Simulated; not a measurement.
Relaxation of [C(O)H]+ (start shape: bent 120). Method: frozen-core CCSD(T)/def2-TZVP, restricted as run.

Input:
```yaml
crystal:
  periodic: [false, false, false]
  atoms:
    - { symbol: C, position_ang: [-0.0606, 0.0, -0.3952] }
    - { symbol: O, position_ang: [1.057, 0.0, 0.2501] }
    - { symbol: H, position_ang: [-0.9964, 0.0, 0.1451] }
basis:
  gaussian: { orbitals: def2-TZVP }
correlation:
  method: ccsd_t
scf:
  omitted_lower_state_checks: [cluster_reference, increment]
total_charge: 1
magnetization:
  spin_polarized: false
relax:
  f_tol: 0.004
  max_steps: 150
  escape_saddle: false
```

Output:

```
[...]
2 core orbitals not correlated
reference -3075.26799777 eV, -113.0140144265 hartree; 5, 5 occupied and 61, 61 virtual orbitals, 491 factors
densities: 0.17 GiB planned
second order -9.84402559 eV of doubles, -0.00000000 eV of singles
coupled cluster: 0.14 GiB planned
cycle   1  -9.41805747 eV  change    4.3e-1 eV  update   9.8e-2  0.09 s
cycle   2  -9.77911660 eV  change   -3.6e-1 eV  update   3.3e-2  0.07 s
cycle   3  -9.87491336 eV  change   -9.6e-2 eV  update   1.5e-2  0.09 s
cycle   4  -9.86308419 eV  change    1.2e-2 eV  update   3.3e-3  0.08 s
cycle   5  -9.86590610 eV  change   -2.8e-3 eV  update   1.2e-3  0.08 s
cycle   6  -9.86635293 eV  change   -4.5e-4 eV  update   2.0e-4  0.07 s
cycle   7  -9.86636661 eV  change   -1.4e-5 eV  update   5.8e-5  0.08 s
cycle   8  -9.86640408 eV  change   -3.7e-5 eV  update   2.2e-5  0.08 s
cycle   9  -9.86640698 eV  change   -2.9e-6 eV  update   5.2e-6  0.09 s
perturbative tasks: 0 of 480
perturbative tasks: 32 of 480
perturbative tasks: 64 of 480
perturbative tasks: 96 of 480
perturbative tasks: 128 of 480
perturbative tasks: 160 of 480
perturbative tasks: 192 of 480
perturbative tasks: 224 of 480
perturbative tasks: 256 of 480
perturbative tasks: 288 of 480
perturbative tasks: 320 of 480
perturbative tasks: 352 of 480
perturbative tasks: 384 of 480
perturbative tasks: 416 of 480
perturbative tasks: 448 of 480
perturbative correction -0.46078385 eV, -0.0169334941 hartree
the calculation of the forces begins
relax step   5: F+E_penalty+E_count = -3085.59518859 eV  Δ(F+E_penalty+E_count) = -3.922e-3 eV  max|allowed force component| = 6.452e-2 eV/Å  Δτ_max = 0.0078 Å  (34 SCF iters, accepted)
these checks for a lower state are left out or cut short: starts, cluster_reference, orbital_swaps, neighbouring_geometries, increment
integrals: 0.03 GiB planned
491 factors; integrals over basis functions are off by at most 5.5e-4 eV
mean field: 0.08 GiB planned
mean field -3075.26176256 eV, -113.0137852868 hartree, gradient 1.9e-6 eV, S^2 0.000000; 0 other end points of the search recorded, 0 dependent functions left out
2 core orbitals not correlated
reference -3075.26176256 eV, -113.0137852868 hartree; 5, 5 occupied and 61, 61 virtual orbitals, 491 factors
densities: 0.17 GiB planned
second order -9.85074522 eV of doubles, -0.00000000 eV of singles
coupled cluster: 0.14 GiB planned
cycle   1  -9.42138837 eV  change    4.3e-1 eV  update   9.8e-2  0.09 s
cycle   2  -9.78380324 eV  change   -3.6e-1 eV  update   3.3e-2  0.07 s
cycle   3  -9.88002758 eV  change   -9.6e-2 eV  update   1.5e-2  0.07 s
cycle   4  -9.86816410 eV  change    1.2e-2 eV  update   3.4e-3  0.08 s
cycle   5  -9.87100762 eV  change   -2.8e-3 eV  update   1.2e-3  0.07 s
cycle   6  -9.87145869 eV  change   -4.5e-4 eV  update   2.1e-4  0.09 s
cycle   7  -9.87147132 eV  change   -1.3e-5 eV  update   5.9e-5  0.09 s
cycle   8  -9.87150956 eV  change   -3.8e-5 eV  update   2.2e-5  0.09 s
cycle   9  -9.87151273 eV  change   -3.2e-6 eV  update   5.2e-6  0.06 s
perturbative tasks: 0 of 480
perturbative tasks: 32 of 480
perturbative tasks: 64 of 480
perturbative tasks: 96 of 480
perturbative tasks: 128 of 480
perturbative tasks: 160 of 480
perturbative tasks: 192 of 480
perturbative tasks: 224 of 480
perturbative tasks: 256 of 480
perturbative tasks: 288 of 480
perturbative tasks: 320 of 480
perturbative tasks: 352 of 480
perturbative tasks: 384 of 480
perturbative tasks: 416 of 480
perturbative tasks: 448 of 480
perturbative correction -0.46193719 eV, -0.0169758787 hartree
the calculation of the forces begins
relax step   6: F+E_penalty+E_count = -3085.59521249 eV  Δ(F+E_penalty+E_count) = -2.389e-5 eV  max|allowed force component| = 8.588e-2 eV/Å  Δτ_max = 0.0024 Å  (31 SCF iters, accepted)
these checks for a lower state are left out or cut short: starts, cluster_reference, orbital_swaps, neighbouring_geometries, increment
integrals: 0.03 GiB planned
491 factors; integrals over basis functions are off by at most 5.5e-4 eV
mean field: 0.08 GiB planned
mean field evaluation 64: about -3075.2657 eV, gradient 2.1e-5 eV
mean field -3075.26566068 eV, -113.0139285400 hartree, gradient 2.3e-6 eV, S^2 0.000000; 0 other end points of the search recorded, 0 dependent functions left out
2 core orbitals not correlated
reference -3075.26566068 eV, -113.0139285400 hartree; 5, 5 occupied and 61, 61 virtual orbitals, 491 factors
densities: 0.17 GiB planned
second order -9.84648336 eV of doubles, -0.00000000 eV of singles
coupled cluster: 0.14 GiB planned
cycle   1  -9.41938162 eV  change    4.3e-1 eV  update   9.8e-2  0.12 s
cycle   2  -9.78092569 eV  change   -3.6e-1 eV  update   3.3e-2  0.09 s
cycle   3  -9.87688935 eV  change   -9.6e-2 eV  update   1.5e-2  0.09 s
cycle   4  -9.86504980 eV  change    1.2e-2 eV  update   3.3e-3  0.07 s
cycle   5  -9.86788067 eV  change   -2.8e-3 eV  update   1.2e-3  0.08 s
cycle   6  -9.86832930 eV  change   -4.5e-4 eV  update   2.0e-4  0.08 s
cycle   7  -9.86834257 eV  change   -1.3e-5 eV  update   5.9e-5  0.07 s
cycle   8  -9.86838005 eV  change   -3.7e-5 eV  update   2.2e-5  0.08 s
cycle   9  -9.86838373 eV  change   -3.7e-6 eV  update   5.2e-6  0.07 s
perturbative tasks: 0 of 480
perturbative tasks: 32 of 480
perturbative tasks: 64 of 480
perturbative tasks: 96 of 480
perturbative tasks: 128 of 480
perturbative tasks: 160 of 480
perturbative tasks: 192 of 480
perturbative tasks: 224 of 480
perturbative tasks: 256 of 480
perturbative tasks: 288 of 480
perturbative tasks: 320 of 480
perturbative tasks: 352 of 480
perturbative tasks: 384 of 480
perturbative tasks: 416 of 480
perturbative tasks: 448 of 480
perturbative correction -0.46121397 eV, -0.0169493008 hartree
the calculation of the forces begins
relax step   7: F+E_penalty+E_count = -3085.59525837 eV  Δ(F+E_penalty+E_count) = -4.589e-5 eV  max|allowed force component| = 1.079e-3 eV/Å  Δτ_max = 0.0009 Å  (30 SCF iters, accepted)
these checks for a lower state are left out or cut short: cluster_reference, increment
integrals: 0.03 GiB planned
491 factors; integrals over basis functions are off by at most 5.5e-4 eV
mean field: 0.08 GiB planned
mean field -3075.26566068 eV, -113.0139285400 hartree, gradient 2.3e-6 eV, S^2 0.000000; 1 other end points of the search recorded, 0 dependent functions left out
2 core orbitals not correlated
reference -3075.26566068 eV, -113.0139285400 hartree; 5, 5 occupied and 61, 61 virtual orbitals, 491 factors
densities: 0.17 GiB planned
second order -9.84648336 eV of doubles, -0.00000000 eV of singles
coupled cluster: 0.14 GiB planned
cycle   1  -9.41938162 eV  change    4.3e-1 eV  update   9.8e-2  0.10 s
cycle   2  -9.78092569 eV  change   -3.6e-1 eV  update   3.3e-2  0.07 s
cycle   3  -9.87688935 eV  change   -9.6e-2 eV  update   1.5e-2  0.07 s
cycle   4  -9.86504980 eV  change    1.2e-2 eV  update   3.3e-3  0.09 s
cycle   5  -9.86788067 eV  change   -2.8e-3 eV  update   1.2e-3  0.08 s
cycle   6  -9.86832930 eV  change   -4.5e-4 eV  update   2.0e-4  0.09 s
cycle   7  -9.86834257 eV  change   -1.3e-5 eV  update   5.9e-5  0.08 s
cycle   8  -9.86838005 eV  change   -3.7e-5 eV  update   2.2e-5  0.09 s
cycle   9  -9.86838372 eV  change   -3.7e-6 eV  update   5.2e-6  0.09 s
perturbative tasks: 0 of 480
perturbative tasks: 32 of 480
perturbative tasks: 64 of 480
perturbative tasks: 96 of 480
perturbative tasks: 128 of 480
perturbative tasks: 160 of 480
perturbative tasks: 192 of 480
perturbative tasks: 224 of 480
perturbative tasks: 256 of 480
perturbative tasks: 288 of 480
perturbative tasks: 320 of 480
perturbative tasks: 352 of 480
perturbative tasks: 384 of 480
perturbative tasks: 416 of 480
perturbative tasks: 448 of 480
perturbative correction -0.46121397 eV, -0.0169493008 hartree
the calculation of the forces begins
Total energy: -3085.59525837 eV, -113.3935342536 hartree
Atom 0 at    -0.004809     0.000000    -0.000151 Å, force    -0.001079     0.000000    -0.000454 eV/Å
Atom 1 at     1.105863    -0.000000     0.043133 Å, force     0.000796    -0.000000     0.000236 eV/Å
Atom 2 at    -1.101054    -0.000000    -0.042981 Å, force     0.000284     0.000000     0.000218 eV/Å
Dipole moment:    -0.757874     0.000000    -0.029557 e Å
Checks for a lower state left out: cluster_reference, increment
```

Vibrations at the relaxed geometry, end of the output:

```
cycle   9  -9.86903928 eV  change   -3.2e-6 eV  update   5.2e-6  0.05 s
perturbative tasks: 0 of 480
perturbative tasks: 32 of 480
perturbative tasks: 64 of 480
perturbative tasks: 96 of 480
perturbative tasks: 128 of 480
perturbative tasks: 160 of 480
perturbative tasks: 192 of 480
perturbative tasks: 224 of 480
perturbative tasks: 256 of 480
perturbative tasks: 288 of 480
perturbative tasks: 320 of 480
perturbative tasks: 352 of 480
perturbative tasks: 384 of 480
perturbative tasks: 416 of 480
perturbative tasks: 448 of 480
perturbative correction -0.46131786 eV, -0.0169531187 hartree
the calculation of the forces begins
Total energy: -3085.59525944 eV, -113.3935342928 hartree
Atom 0 at    -0.004809     0.000000    -0.000151 Å, force    -0.001086    -0.000000    -0.000453 eV/Å
Atom 1 at     1.105863     0.000000     0.043133 Å, force     0.000803     0.000000     0.000235 eV/Å
Atom 2 at    -1.101054     0.000000    -0.042981 Å, force     0.000282     0.000000     0.000218 eV/Å
Dipole moment:    -0.757874     0.000000    -0.029557 e Å
Vibrations: 846.27 846.27 2199.14 3212.55 cm⁻¹, zero-point energy 0.440406 eV
Checks for a lower state left out: cluster_reference, increment
```

Outcome: the intended bonds are there, in a shape that is linear; minimum. Bonds are judged by distance (1.2 times the sum of covalent radii, 1.32 for bridging hydrogen, 1.5 where pieces are held stiffly; atoms across a flat four-ring of two O, N, S or halogen bridges, and doubly bridged s-block atoms, are not joined).
